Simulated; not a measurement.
Reactions of `[AlH2][SiH2][SiH2][GaH2]`.

Program: an electronic-structure code. Geometries: PBE0-D4/def2-TZVP. ΔE: electronic, gas phase. CCSD(T)/CBS adds triple-zeta CCSD(T) − MP2 to the extrapolated MP2 energy (def2 sets, frozen cores). This one scheme is used for every species. DFT in def2-TZVPP. B3LYP here is the variant with VWN-RPA as its local correlation; programs differ in this. def2 core potentials past Kr. For Ga, In, Sb outer-core shells are correlated without core-valence functions, which leaves a few kJ/mol of doubt a bond. Scalar relativity is left out up to krypton. One conformer a species, not always the lowest. Close contacts that the SMILES don't draw, and that count in the energies: Al···Cl 2.52 Å in `C[SiH](Cl)[SiH2][AlH2]`; H···Al 1.82 Å in `[AlH2][SiH2][O][AlH][SiH3]`.

```csv
reaction,MP2/CBS(def2) (kJ/mol),B3LYP-D4 (kJ/mol),PBE0-D4 (kJ/mol),CCSD(T)/CBS(def2) (kJ/mol)
`[AlH2][SiH2][SiH2][GaH2]` + `[OH][AlH2]` → `[AlH2][O][SiH2][AlH2]` + `[SiH3][GaH2]`,-67,-70,-50,-66
`[AlH2][SiH2][SiH2][GaH2]` + `C[SiH2]Cl` → `C[SiH](Cl)[SiH2][AlH2]` + `[SiH3][GaH2]`,-9,-7,-13,-8
`[AlH2][SiH2][SiH2][GaH2]` + SiH₄ → `[SiH3][GaH2]` + `[AlH2][SiH2][SiH3]`,18,15,15,15
`[AlH2][SiH2][SiH2][GaH2]` + H₂O → `[OH][GaH2]` + `[AlH2][SiH2][SiH3]`,-42,-41,-28,-39
`[AlH2][SiH2][SiH2][GaH2]` + `[OH][AlH][SiH3]` → `[AlH2][SiH2][O][AlH][SiH3]` + `[SiH3][GaH2]`,-124,-111,-120,-120
`[AlH2][SiH2][SiH2][GaH2]` + `PP` → `P[PH][GaH2]` + `[AlH2][SiH2][SiH3]`,-34,-16,-22,-26
`[AlH2][SiH2][SiH2][GaH2]` + `C=C(F)NC` → `C=C(F)[SiH2][AlH2]` + `CN[SiH2][GaH2]`,-31,-21,-2,-29
`[AlH2][SiH2][SiH2][GaH2]` + `[CH3][InH2]` → `[AlH2][CH2][InH2]` + `[SiH3][SiH2][GaH2]`,-17,-5,4,-10
`[AlH2][SiH2][SiH2][GaH2]` + CH₃NH₂ → `CN[SiH2][AlH2]` + `[SiH3][GaH2]`,-6,-6,9,-3
`[AlH2][SiH2][SiH2][GaH2]` + `[CH3][SbH][OH]` → `[CH3][Sb]([OH])[GaH2]` + `[AlH2][SiH2][SiH3]`,-26,-24,-17,-21
```

Largest T1 diagnostic: 0.015, for `[OH][GaH2]`.

Wall times of runs on species here (3 to 13 atoms): PBE0-D4/def2-TZVPP single point (24 runs), 0.2 to 7 s each on 2 to 4 threads; PBE0-D4/def2-TZVP vibrational analysis (21 runs), 0.8 s to 5 min each on 2 to 4 threads, plus one NVIDIA H100 GPU for one of the runs. They ran on various AMD EPYC, Arm Neoverse and Intel Xeon processors (where recorded). Some hosts and some GPUs were shared, so the times are rough. The program was a development build.
